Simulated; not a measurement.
`C[Si@@H](Cl)S[Si@@H](F)Cl` + `CC[Si]S` → `CC[Si]SC` + `F[SiH](Cl)S[SiH2]Cl`  (substitution at a C–Si bond)

Program: an electronic-structure code. Geometries: PBE0-D4/def2-TZVP. ΔE: electronic, gas phase. CCSD(T)/CBS is the MP2 limit (def2-TZVPP, def2-QZVPP) plus CCSD(T) − MP2 in def2-TZVPP, frozen cores. This one scheme is used for every species. Functionals use def2-TZVPP. B3LYP here is the variant with VWN-RPA as its local correlation; programs differ in this. One conformer a species, not always the lowest.

`C[Si@@H](Cl)S[Si@@H](F)Cl`:

Cartesian coordinates in Å:
```
C 1.600 1.051 0.206
Si 0.427 0.076 1.251
Cl -1.227 1.233 1.659
S -0.169 -1.765 0.322
Si -1.542 -1.038 -1.105
F -0.923 0.196 -1.897
Cl -1.880 -2.545 -2.428
H 1.908 1.956 0.736
H 1.129 1.336 -0.736
H 2.487 0.451 -0.014
H 1.016 -0.347 2.541
H -2.825 -0.603 -0.536
```

`CC[Si]S`:

```xyz
10

C     0.024    0.059   -1.519
C     0.008    0.181    0.001
Si   -0.027   -1.500    0.904
S    -0.066   -0.819    2.928
H     0.051    1.038   -2.004
H    -0.862   -0.465   -1.887
H     0.896   -0.502   -1.865
H     0.889    0.730    0.359
H    -0.860    0.762    0.339
H    -0.053    0.516    2.744
```

`CC[Si]SC`:

```xyz
13

C    -0.614    0.082   -1.612
C    -1.251   -0.136   -0.234
Si   -0.727   -1.855    0.415
S     1.096   -1.441    1.415
C     1.476    0.334    1.446
H    -0.862   -0.728   -2.304
H    -0.961    1.013   -2.068
H     0.476    0.128   -1.553
H    -0.999    0.685    0.442
H    -2.341   -0.144   -0.336
H     0.756    0.868    2.064
H     1.483    0.753    0.441
H     2.468    0.440    1.884
```

`F[SiH](Cl)S[SiH2]Cl`:

Cartesian coordinates in Å:
```
F 1.889 0.454 0.449
Si 1.003 1.093 -0.705
Cl 0.167 2.782 0.052
S -0.439 -0.303 -1.369
Si -0.951 -1.282 0.460
Cl -1.898 -0.031 1.773
H 1.866 1.449 -1.842
H 0.250 -1.815 1.131
H -1.888 -2.347 0.050
```

```
             level  ΔE (kJ/mol)  difference from CCSD(T)/CBS
            PBE-D4         68.3                         -4.2
         r2SCAN-D4         73.2                          0.7
           PBE0-D4         72.1                         -0.4
          B3LYP-D4         69.3                         -3.2
           ωB97X-V         73.1                          0.6
           ωB97M-V         76.6                          4.1
            B2PLYP         72.1                         -0.4
               PBE         69.7                         -2.8
            r2SCAN         73.5                          1.0
              PBE0         73.4                          0.9
             B3LYP         71.5                         -1.0
     HF/def2-TZVPP         75.0                          2.5
    MP2/def2-TZVPP         73.6                          1.1
SCS-MP2/def2-TZVPP         71.1                         -1.4
   CCSD/def2-TZVPP         75.3                          2.8
CCSD(T)/def2-TZVPP         73.3                          0.8
     HF/def2-QZVPP         74.6                          2.1
    MP2/def2-QZVPP         73.0                          0.5
SCS-MP2/def2-QZVPP         70.7                         -1.8
      HF/CBS(def2)         74.5                          2.0
     MP2/CBS(def2)         72.8                          0.3
    CCSD/CBS(def2)         74.5                          2.0
       CCSD(T)/CBS         72.5                            0
```

Largest T1 diagnostic among the species: 0.014.

From PBE to PBE0 (25 % exact exchange), in def2-TZVPP and without D4, ΔE moves by +3.7 kJ/mol.

CCSD(T)/CBS has its own doubt, a few kJ/mol and more with outer-core shells, so smaller differences from it don't rank the levels.

Wall-clock times of runs on species here (9 to 13 atoms): PBE-D4/def2-TZVPP single point (4 runs), 2.2 to 5.5 s each on 2 to 4 threads, plus one NVIDIA H100 GPU for 2 of the runs; B3LYP-D4/def2-TZVPP single point (4 runs), 2.5 to 10 s each on 2 to 4 threads, plus one NVIDIA H100 GPU for 2 of the runs; MP2/def2-QZVPP single point (3 runs), 4 to 31 s each on 2 to 4 threads, plus one NVIDIA H100 GPU for 2 of the runs; CCSD(T)/def2-TZVPP single point (4 runs), 6.5 s to 3.3 min each on 2 to 4 threads, plus one NVIDIA H100 GPU for 3 of the runs; PBE0-D4/def2-TZVP relaxation (4 runs), 14 to 46 s each on 2 to 4 threads, plus one NVIDIA H100 GPU for 2 of the runs; PBE0-D4/def2-TZVP vibrational analysis (2 runs), 3.1 to 6.8 min each on 2 to 4 threads. They ran on AMD EPYC 7R13 or Arm Neoverse V2 (where recorded). Some hosts and some GPUs were shared with other jobs. The program was a development build.
